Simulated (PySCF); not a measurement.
# Two-component Hartree-Fock for Pu (plutonium, neutral)

Start: [Rn] 5f6 7s2; 5f5/2 filled at m_j = -5/2, -3/2, -1/2, +1/2, +3/2, +5/2. Calculated with PySCF 2.14 in dyall-v2z: generalised Hartree-Fock with the X2C-1e Hamiltonian and a Gaussian nucleus; one run each with spin-orbit coupling (SO) switched off, then screened by Boettger's factors.

| spinor shell | electrons | ε, spin-free (eV) | ε, screened SO (eV) | weight of nominal j (screened SO) | rms radius, screened SO (bohr) |
| --- | --- | --- | --- | --- | --- |
| 1s1/2 | 2 | -122576.5 | -122485.1 | 1.000 | 0.0148 |
| 2s1/2 | 2 | -23288.8 | -23259.4 | 1.000 | 0.0599 |
| 2p1/2 | 2 | -19267.5 | -22424.3 | 1.000 | 0.0501 |
| 2p3/2 | 4 | -19267.5 | -18162.4 | 1.000 | 0.0599 |
| 3s1/2 | 2 | -6007.6 | -5997.8 | 1.000 | 0.153 |
| 3p1/2 | 2 | -4884.0 | -5618.0 | 1.000 | 0.145 |
| 3p3/2 | 4 | -4884.0 | -4619.0 | 1.000 | 0.164 |
| 3d3/2 | 4 | -3908.4 | -4025.5 | 1.000 | 0.143 |
| 4s1/2 | 2 | -1595.2 | -1591.8 | 1.000 | 0.329 |
| 4p1/2 | 2 | -1222.8 | -1418.0 | 1.000 | 0.328 |
| 4p3/2 | 4 | -1222.8 | -1151.1 | 1.000 | 0.365 |
| 4d3/2 | 4 | -846.17 | -874.75 | 1.000 | 0.364 |
| 4d5/2 | 6 | -846.17 | -824.64 | 1.000 | 0.375 |
| 4f5/2 | 6 | -452.80 | -458.87 | 0.996 | 0.364 |
| 4f7/2 | 8 | -452.80 | -445.18 | 0.997 | 0.370 |
| 5s1/2 | 2 | -370.19 | -369.09 | 1.000 | 0.682 |
| 5p1/2 | 2 | -251.26 | -298.75 | 0.998 | 0.710 |
| 5p3/2 | 4 | -251.26 | -233.37 | 0.999 | 0.789 |
| 5d3/2 | 4 | -121.23 | -129.70 | 0.899 | 0.895 |
| 5d5/2 | 6 | -121.23 | -114.71 | 0.933 | 0.912 |
| 6s1/2 | 2 | -58.726 | -58.576 | 1.000 | 1.53 |
| 6p1/2 | 2 | -27.954 | -36.844 | 0.971 | 1.71 |
| 6p3/2 | 4 | -27.954 | -24.760 | 0.985 | 2.00 |
| 5f5/2 | 6 | -9.487 | -9.283 | 0.661 | 1.50 |
| 7s1/2 | 2 | -5.085 | -5.106 | 0.999 | 4.79 |

**Question.** Where does 3d5/2 lie, and what is the 3d spin-orbit splitting (screened SO)?

**Answer.** At -3824.0 eV, 201.52 eV above 3d3/2.

```
   quantity     spin-free   screened SO
E (hartree)  -29540.09180  -29639.03278
        M_J             0             0
       ⟨J²⟩         6.039         4.369
       ⟨L²⟩        12.026        11.370
       ⟨S²⟩        12.013        11.329
```

The determinant has a definite M_J but mixes levels of different J.

Each row is a mean over spinors that exchange with the open shell spreads, by up to 5.223 eV (5d5/2).

Rows whose weight is well below 1 are mixtures of j = l ± 1/2: exchange outweighs spin-orbit coupling there, and the label is only the starting occupation.

Breit and QED terms are absent; they matter most for the inner s and p1/2 levels.

Densities and radii are taken from the X2C orbitals without a picture-change correction, which distorts them close to the nucleus.

Without spin-orbit coupling the j labels of p, d and f shells carry no meaning; the spin-free column gives the mean over the occupied spinors of each nl shell.

Of two timed runs behind this, the shorter took 39 s of wall time and the longer 1.9 min, on 8 threads of Intel Xeon 6975P-C. The hosts were shared with other jobs, which can slow a run. Work shared with other runs, such as the integrals, isn't counted.
